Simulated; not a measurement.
Geometry (Å), basis def2-TZVPD:
```xyz
20

C     -2.45648    -0.95119    -0.71544
C     -1.36999     0.11694    -0.58578
C     -1.91945     1.35906     0.11739
C     -0.14205    -0.46262     0.12511
C      1.07262     0.47695     0.15682
C      2.26256    -0.13816     0.75203
C      3.47938    -0.49046     0.43850
H     -2.08790    -1.83035    -1.24781
H     -3.32418    -0.56832    -1.25636
H     -2.79727    -1.27735     0.27116
H     -1.06197     0.40856    -1.59750
H     -2.20343     1.12383     1.14717
H     -1.19231     2.17139     0.14837
H     -2.80796     1.73386    -0.39450
H     -0.41119    -0.73370     1.15088
H      0.15379    -1.39049    -0.37128
H      1.31508     0.79372    -0.87125
H      0.82526     1.38851     0.70800
H      3.88008    -0.31881    -0.56449
H      4.15247    -0.96393     1.14579
```

Output of a run of the program:

```
Functional definition: r2SCANh
integrals: 0.44 GiB planned
1881 factors; their error is unknown
0.58 GiB of the device are held for the grids
2.68 GiB of device memory are held for the factors and their scratch space
mean field: 4.10 GiB planned
mean field evaluation 1: about -7449.5181 eV, gradient 6.0e1 eV
mean field evaluation 2: about -7441.3221 eV, gradient 7.0e1 eV
mean field evaluation 4: about -7466.6264 eV, gradient 4.5e0 eV
mean field evaluation 8: about -7466.7415 eV, gradient 2.5e-1 eV
mean field evaluation 16: about -7466.6700 eV, gradient 2.9e-3 eV
mean field -7466.67003019 eV, -274.3950625187 hartree, gradient 5.0e-5 eV, S^2 0.766042; 0 other end points of the search recorded, 0 dependent functions left out
the calculation of the forces begins
reference -7466.67005131 eV, -274.3950632948 hartree; 28, 27 occupied and 348, 349 virtual orbitals, 1881 factors
Total energy: -7466.67005131 eV, -274.3950632948 hartree
Atom 0 at    -2.456481    -0.951194    -0.715438 Å, force     0.081767     0.071141     0.025964 eV/Å
Atom 1 at    -1.369986     0.116942    -0.585776 Å, force    -0.028026    -0.002566     0.076229 eV/Å
Atom 2 at    -1.919446     1.359064     0.117394 Å, force     0.042396    -0.101161    -0.037562 eV/Å
Atom 3 at    -0.142052    -0.462622     0.125115 Å, force    -0.019764     0.083811    -0.029948 eV/Å
Atom 4 at     1.072617     0.476947     0.156816 Å, force     0.016797    -0.074388    -0.028141 eV/Å
Atom 5 at     2.262560    -0.138162     0.752028 Å, force    -0.148289     0.036246    -0.004041 eV/Å
Atom 6 at     3.479375    -0.490461     0.438499 Å, force     0.082788    -0.014752    -0.049250 eV/Å
Atom 7 at    -2.087896    -1.830351    -1.247813 Å, force    -0.001436     0.020787     0.013340 eV/Å
Atom 8 at    -3.324180    -0.568319    -1.256359 Å, force     0.022808     0.001288     0.014645 eV/Å
Atom 9 at    -2.797269    -1.277346     0.271159 Å, force     0.014146     0.015131    -0.012208 eV/Å
Atom 10 at    -1.061971     0.408563    -1.597495 Å, force     0.007378     0.001761    -0.008918 eV/Å
Atom 11 at    -2.203435     1.123831     1.147168 Å, force     0.005970    -0.009017    -0.018441 eV/Å
Atom 12 at    -1.192309     2.171388     0.148367 Å, force    -0.008089    -0.012178    -0.006482 eV/Å
Atom 13 at    -2.807955     1.733858    -0.394502 Å, force     0.018437    -0.016178     0.005957 eV/Å
Atom 14 at    -0.411195    -0.733700     1.150881 Å, force    -0.010886    -0.000199     0.010168 eV/Å
Atom 15 at     0.153794    -1.390489    -0.371280 Å, force     0.000056    -0.002620    -0.007542 eV/Å
Atom 16 at     1.315084     0.793720    -0.871254 Å, force    -0.007994    -0.009634     0.017312 eV/Å
Atom 17 at     0.825260     1.388506     0.708000 Å, force    -0.005899    -0.005319     0.015864 eV/Å
Atom 18 at     3.880079    -0.318815    -0.564494 Å, force    -0.026395     0.003646     0.025210 eV/Å
Atom 19 at     4.152473    -0.963925     1.145788 Å, force    -0.035765     0.014200    -0.002154 eV/Å
Dipole moment:    -0.140986     0.067686    -0.156517 e Å
```

**Question.** Write an input that produces this run.

**Answer.** This is not unique; one that fits is 
Input:
```yaml
crystal:
  periodic: [false, false, false]
  atoms:
    - {symbol: C, position_ang: [-2.45648051, -0.95119400, -0.71543761]}
    - {symbol: C, position_ang: [-1.36998618, 0.11694175, -0.58577580]}
    - {symbol: C, position_ang: [-1.91944617, 1.35906374, 0.11739382]}
    - {symbol: C, position_ang: [-0.14205212, -0.46262185, 0.12511493]}
    - {symbol: C, position_ang: [1.07261674, 0.47694680, 0.15681650]}
    - {symbol: C, position_ang: [2.26255982, -0.13816235, 0.75202838]}
    - {symbol: C, position_ang: [3.47937503, -0.49046086, 0.43849886]}
    - {symbol: H, position_ang: [-2.08789622, -1.83035123, -1.24781255]}
    - {symbol: H, position_ang: [-3.32417957, -0.56831891, -1.25635868]}
    - {symbol: H, position_ang: [-2.79726875, -1.27734580, 0.27115899]}
    - {symbol: H, position_ang: [-1.06197077, 0.40856266, -1.59749544]}
    - {symbol: H, position_ang: [-2.20343494, 1.12383055, 1.14716805]}
    - {symbol: H, position_ang: [-1.19230935, 2.17138840, 0.14836693]}
    - {symbol: H, position_ang: [-2.80795519, 1.73385776, -0.39450249]}
    - {symbol: H, position_ang: [-0.41119497, -0.73369963, 1.15088106]}
    - {symbol: H, position_ang: [0.15379360, -1.39048931, -0.37127982]}
    - {symbol: H, position_ang: [1.31508424, 0.79372030, -0.87125429]}
    - {symbol: H, position_ang: [0.82525985, 1.38850593, 0.70800009]}
    - {symbol: H, position_ang: [3.88007921, -0.31881463, -0.56449433]}
    - {symbol: H, position_ang: [4.15247298, -0.96392534, 1.14578791]}
basis:
  gaussian:
    orbitals: def2-TZVPD
hamiltonian:
  xc: {name: r2SCANh}
magnetization: {spin_polarized: true, initial_magnetization: 1}
output: {forces: true}
```
